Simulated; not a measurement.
Cost and result for the atomization energy of CH6AlCl2P (`[CH3][Al-]([PH3+])([Cl])[Cl]`) (11 atoms, 10 bonds).

Z-matrix (Å, degrees):
```
C
Al 1 1.940
H 1 1.093 2 111.9
H 1 1.093 2 111.9 3 -121.9
H 1 1.095 2 110.0 3 119.0
P 2 2.518 1 107.4 3 60.9
Cl 2 2.130 1 118.9 3 167.0
Cl 2 2.130 1 118.9 3 -45.2
H 6 1.407 2 113.1 1 -179.5
H 6 1.409 2 120.6 1 -61.8
H 6 1.409 2 120.5 1 63.0
```

Charge 0, multiplicity 1. All single points use the PBE0-D4/def2-TZVP geometry. It is one conformer, not always the lowest. Program: an electronic-structure code. All runs use 4 threads of an Arm Neoverse V2 on a shared host. Times are those of one run each, without the atoms' runs, and a repeat can differ threefold. Electronic energies, without spin–orbit coupling; frozen cores. CCSD(T)/CBS adds CCSD(T) − MP2 in def2-TZVPP to the MP2 limit, and its time is that of the two runs behind it. T1 = 0.010. B3LYP takes the VWN-RPA correlation (the form of Gaussian; ORCA's B3LYP/G).

CCSD(T)/CBS is a level of theory with its own doubt, some kJ/mol a heavy atom from the limit and from the frozen cores, so smaller differences don't rank the functionals.

| level | functions | wall time |
| --- | --- | --- |
| LDA (SPW92)/def2-TZVPP | 283 | 1.6 s |
| revPBE-D4/def2-TZVPP | 283 | 2.6 s |
| PBE0-D4/def2-TZVPP | 283 | 4.6 s |
| BHLYP-D4/def2-TZVPP | 283 | 4.8 s |
| CCSD(T)/def2-SVP | 116 | 4.9 s |
| CAM-B3LYP-D4/def2-TZVPP | 283 | 5.5 s |
| B2PLYP/def2-TZVPP | 283 | 7 s |
| B3LYP-D4/def2-TZVPP (with forces) | 283 | 7.5 s |
| r2SCANh-D4/def2-TZVPP | 283 | 7.5 s |
| ωB97M-V/def2-TZVPP (with forces) | 283 | 16 s |
| MP2/def2-QZVPP | 517 | 25 s |
| CCSD(T)/def2-TZVPP | 283 | 3.5 min |
| CCSD(T)/CBS(def2) | – | 4 min |

(1) What atomization energy does each give, and how far from CCSD(T)/CBS? (An estimate is asked.)

## Answers

(1) The program gave:
```tsv
level	atomization (kJ/mol)	difference from CCSD(T)/CBS	per bond
LDA (SPW92)/def2-TZVPP	3946.8	404.2	40.4
revPBE-D4/def2-TZVPP	3481.0	-61.6	-6.2
PBE0-D4/def2-TZVPP	3525.0	-17.6	-1.8
BHLYP-D4/def2-TZVPP	3477.0	-65.6	-6.6
CCSD(T)/def2-SVP	3308.8	-233.8	-23.4
CAM-B3LYP-D4/def2-TZVPP	3535.7	-6.9	-0.7
B2PLYP/def2-TZVPP	3479.6	-63.0	-6.3
B3LYP-D4/def2-TZVPP (with forces)	3526.6	-16.0	-1.6
r2SCANh-D4/def2-TZVPP	3540.2	-2.4	-0.2
ωB97M-V/def2-TZVPP (with forces)	3560.1	17.5	1.7
MP2/def2-QZVPP	3526.8	-15.8	-1.6
CCSD(T)/def2-TZVPP	3442.2	-100.4	-10.0
CCSD(T)/CBS(def2)	3542.6	0.0	0.0
```

From r2SCAN to r2SCAN0 (25 % exact exchange), in def2-TZVPP and without D4, the atomization energy moves by −33.8 kJ/mol: exact exchange takes away binding that semilocal exchange gives to molecules. The D4 term adds +49.4 kJ/mol with B3LYP and +26.7 kJ/mol with PBE0; it sums over pairs of atoms, weighted by their polarisabilities, and B3LYP, whose exchange is more repulsive, gets the larger term. In def2-TZVPP, CCSD(T) changes the Hartree–Fock value by +766.4 kJ/mol (the triples alone add +43.7 kJ/mol) and MP2 changes it by +792.0 kJ/mol; breaking electron pairs costs correlation energy, which Hartree–Fock lacks.
